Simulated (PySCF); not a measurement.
## [Ti(CH3)4]-: what the settings change

The complex [Ti(CH3)4]- (charge -1) contains Ti(III), shell d1. The structure is a PBE0-D3(BJ)/def2-SVP geometry optimised for multiplicity 2; coordination tetrahedral, point group D2d, metal–donor distances 2.19 Å.

```
17

Ti    0.000    0.000    0.000
C     1.321    1.321    1.136
H     2.387    1.131    0.896
H     1.131    2.387    0.896
H     1.215    1.215    2.234
C     1.321   -1.321   -1.136
H     2.387   -1.131   -0.896
H     1.131   -2.387   -0.896
H     1.215   -1.215   -2.234
C    -1.321   -1.321    1.136
H    -2.387   -1.131    0.896
H    -1.131   -2.387    0.896
H    -1.215   -1.215    2.234
C    -1.321    1.321   -1.136
H    -2.387    1.131   -0.896
H    -1.131    2.387   -0.896
H    -1.215    1.215   -2.234
```

Method (PySCF 2.14, density fitting): CASSCF(1,5) with orbitals averaged over all microstates of the shell, strongly contracted NEVPT2 on the averaged canonical orbitals; basis x2c-TZVPall on the metal, x2c-SVPall elsewhere; spin-free X2C; IEF-PCM dichloromethane; spin-orbit coupling by state interaction with the mean-field operator over all roots.

Base run: NEVPT2 ground state 2A1 (from 2E), next 2B1 (from 2E) at 1159, then 2E (from 2T2) at 6963 cm⁻¹, 10Dq(NEVPT2) 7519, ζ 109 cm⁻¹, g 1.913 1.913 2.001, μeff(300 K) 1.76 μB.

**Question.** What happens with the basis x2c-TZVPall on all atoms?

**Answer.** NEVPT2 ground state 2A1 (from 2E), next 2B1 (from 2E) at 1134, then 2E (from 2T2) at 6736 cm⁻¹, 10Dq(NEVPT2) 7274, ζ 109 cm⁻¹, g 1.910 1.910 2.001, μeff(300 K) 1.76 μB. It took 13 s against 7.1 s on a shared host of the same kind.

NEVPT2 on the d shell alone tends to put d–d bands too high for such charged or covalently bound ions.

Hardware for the timed runs behind this: one thread of AMD EPYC 9R45. The machines were shared with other jobs.
